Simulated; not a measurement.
`[SiH3][CH]1[NH][GeH2]1` + `O[SiH2]F` → `F[SiH2]O[SiH3]` + `[CH2]1[NH][GeH2]1` at 500 K and 1 bar (ligand exchange at the Si–C bond).

Calculated with an electronic-structure code (gas phase, PBE0-D4/def2-TZVP geometries, no zero-point term in ΔE). CCSD(T)/CBS is the MP2 limit (def2-TZVPP, def2-QZVPP) plus CCSD(T) − MP2 in def2-TZVPP, frozen cores. For Ge outer-core shells are correlated without core-valence functions, which leaves a few kJ/mol of doubt a bond. Scalar relativity is left out up to krypton. Each species was taken in one conformer, which may not be the lowest.

```csv
species,CCSD(T)/CBS energy (Eh),H − E (kJ/mol),S (J/(mol·K))
`[SiH3][CH]1[NH][GeH2]1`,-2462.09601,236.2,403.2
`O[SiH2]F`,-465.96250,118.7,315.1
`F[SiH2]O[SiH3]`,-756.28164,174.7,408.2
`[CH2]1[NH][GeH2]1`,-2171.81355,182.1,326.4
```

H − E and S are ideal-gas, rigid-rotor, harmonic terms from PBE0-D4/def2-TZVP, for one conformer and one mirror image of each species. 1 Eh = 2625.50 kJ/mol, R = 8.31446 J/(mol·K).

**Question.** By hand: ΔE, ΔH, ΔS and ΔG.

**Answer.** ΔE = (-756.28164) + (-2171.81355) − (-2462.09601) − (-465.96250) = -0.03668 Eh = -96.3 kJ/mol. Δ(H − E) = 174.7 + 182.1 − 236.2 − 118.7 = 1.9, so ΔH = -94.4 kJ/mol. ΔS = 408.2 + 326.4 − 403.2 − 315.1 = 16.3 J/(mol·K). ΔG = -94.4 − 500 × (16.3)/1000 = -102.6 kJ/mol.

**Question.** By hand: the equilibrium constant, and the temperature at which ΔG would vanish if ΔH and ΔS stayed fixed.

**Answer.** log₁₀ K = −ΔG/(RT ln 10) = 10.7. ΔH and −TΔS have one sign here, so there is no such temperature.

ΔH outweighs TΔS. A doubt of 5 kJ/mol in ΔE shifts log₁₀ K by 0.5 here. Other conformers and mirror images would add mixing entropy, several J/(mol·K) or more a flexible species. Modes under 60 cm⁻¹, often nearly free rotors, make the harmonic entropy too high. These are equilibria of isolated gas molecules and say nothing of rates. Largest T1 diagnostic: 0.013 (customary marks: 0.02 for closed shells, 0.045 for open ones).

Wall times of runs on species here (6 to 11 atoms): PBE0-D4/def2-TZVPP single point (4 runs), 1.4 to 3.8 s each; MP2/def2-QZVPP single point (4 runs), 7.5 to 28 s each; PBE0-D4/def2-TZVP relaxation (4 runs), 12 to 56 s each; CCSD(T)/def2-TZVPP single point (4 runs), 16 s to 3 min each; PBE0-D4/def2-TZVP vibrational analysis (4 runs), 38 s to 2.6 min each. They ran on 2 to 4 threads of Arm Neoverse V1 (where recorded). Some hosts were shared with other jobs. The program was a development build.
